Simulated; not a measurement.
Input: A basis named .json is the Basis Set Exchange file of that set.

Input:
```yaml
crystal:
  periodic: [false, false, false]
  atoms:
    - {symbol: F, position_ang: [-0.00000000, -0.00000000, -1.31682833]}
    - {symbol: Ge, position_ang: [0.00000000, 0.00000000, 0.37035797]}
basis:
  gaussian:
    orbitals: def2-QZVPPD.json
    fitting: {mean_field: def2-universal-jkfit, correlation: def2-QZVPPD-RIFIT.json}
total_charge: 1
magnetization: {spin_polarized: false}
correlation: {method: mp2, electrons: outside_noble_gas}
```

**Question.** Which total energy does the run end on?

**Answer.** -2174.99106 Eh (RI-MP2/def2-QZVPPD). The basis has 161 functions.
